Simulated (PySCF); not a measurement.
**A series of tetrahedral complexes of V(IV)**

All values are computed with PySCF: state-averaged CASSCF of the d shell with SC-NEVPT2, spin-free X2C, triple-zeta basis on the metal and double-zeta on the ligands, mean-field spin-orbit coupling; DFT geometries.

| complex | point group | M–L / Å | L–M–L / ° | solvent |
| --- | --- | --- | --- | --- |
| VF4 | D2d | 1.71 | 106–116 | none |
| V(CH3)4 | D2d | 2.02 | 108–112 | none |
| V(NH2)4 | D2d | 1.85 | 106–117 | none |
| VBr4 | D2d | 2.27 | 109–111 | none |
| [VO4]4- | D2d | 1.80 | 107–114 | water |
| VCl4 | D2d | 2.12 | 108–112 | none |
| V(OH)4 | S4 | 1.77 | 109 | none |

For V(CH3)4, VBr4 the d shell alone is too small an active space: their values show what this model gives and aren't sound predictions.

(1) Rank by 10Dq at CASSCF level, lowest first.
A. VBr4
B. VF4
C. V(CH3)4
D. V(NH2)4
E. [VO4]4-
F. V(OH)4
G. VCl4

(2) What are the ground states and moments?

In VBr4 the next state lies within 300 cm⁻¹ of the lowest, inside the method's error, so which of them is lowest is undecided.

In VF4, V(CH3)4, V(NH2)4, VBr4, [VO4]4-, VCl4, V(OH)4 the symmetry is lower than cubic, so the total splitting isn't 10Dq alone: it holds the effect of the lower symmetry too.

In V(NH2)4, [VO4]4-, VCl4, V(OH)4 the metal orbitals mix much with the ligands', for which an active space of the metal shell alone is small.

Results:

(1) A (7851 cm⁻¹), G (8771 cm⁻¹), E (11132 cm⁻¹), B (11910 cm⁻¹), F (12776 cm⁻¹), C (13373 cm⁻¹), D (13749 cm⁻¹).

(2) 
```
complex  shell  ground state (NEVPT2)  total orbital splitting (CASSCF fit) / cm⁻¹  μeff(300 K) / μB
    VF4     d1          2A1 (from 2E)                                        15569              1.73
V(CH3)4     d1          2A1 (from 2E)                                        14732              1.73
V(NH2)4     d1          2B1 (from 2E)                                        21718              1.73
   VBr4     d1          2A1 (from 2E)                                         8525              1.75
[VO4]4-     d1          2A1 (from 2E)                                        13885              1.73
   VCl4     d1          2A1 (from 2E)                                         9860              1.73
 V(OH)4     d1           2B (from 2E)                                        15811              1.73
```

Timing: 7 timed runs behind this (inputs of 5 to 17 atoms) needed 3.7 to 25 s of wall time each (median 6 s), on one thread of various Arm Neoverse processors. The hosts were shared with other jobs, which can slow a run.
